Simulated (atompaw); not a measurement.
## Plane-wave convergence, PAW (atompaw) potential for samarium (Sm)

* Element: samarium (Sm)
* Generator: atompaw 4.2.0.5
* Type: PAW
* Functional: PBE
* Relativity: scalar-relativistic
* Frozen core: [Kr] 4d10
* Valence charge: 16
* Reference configuration: 4f6 5s2 5p6 5d0 6s1 6p1
* Partial waves: 5s (bound); 6s (bound); 5p (bound); 6p (bound); 5d (bound, empty); 5d channel at 2.45 Ry; 4f (bound); 4f channel at 0.35 Ry
* Local potential: bessel scheme, radius 2.40 bohr
* Core correction: smooth core density matched at 2.80 bohr
* Augmentation charge: besselshape compensation charge, radius 2.45 bohr; PAW radius 3.00 bohr; waves and projectors: bloechl

The pseudo-atom Hamiltonian at the reference potential is diagonalised in spherical Bessel functions j_l(qr) that vanish at 20 bohr, with q² up to the cutoff. All-electron valence levels (Ry): 5s -3.2773, 6s -0.3155, 5p -1.8034, 6p -0.1312, 5d -0.1944, 4f -0.2750.

Task: How do the lowest levels (Ry) of each channel move with the cutoff, and are there ghosts?

Result:

```csv
cutoff (Ry),s #1,s #2,p #1,p #2,p #3,d #1,d #2,f #1,Σ f·Δε (mRy)
8,-3.2583,-0.3137,-1.7529,-0.1228,0.0256,-0.1817,0.0221,-0.1428,1144.3
12,-3.2757,-0.3155,-1.7969,-0.1298,0.0232,-0.1932,0.0207,-0.2399,254.0
18,-3.2772,-0.3155,-1.8031,-0.1311,0.0227,-0.1944,0.0205,-0.2678,45.5
25,-3.2773,-0.3155,-1.8034,-0.1311,0.0227,-0.1944,0.0205,-0.2739,6.9
35,-3.2773,-0.3155,-1.8034,-0.1311,0.0227,-0.1944,0.0205,-0.2750,0.3
45,-3.2773,-0.3155,-1.8034,-0.1311,0.0227,-0.1944,0.0205,-0.2750,0.0
400,-3.2773,-0.3155,-1.8034,-0.1311,0.0227,-0.1944,0.0205,-0.2750,0.0
```

Result: no extra level below or beside the all-electron valence levels (s, p, d, f tested); 10 mRy is reached at 25 Ry and 1 mRy at 35 Ry.

Timing: the atompaw run behind this took 15 s of wall time on one thread (processor not recorded).
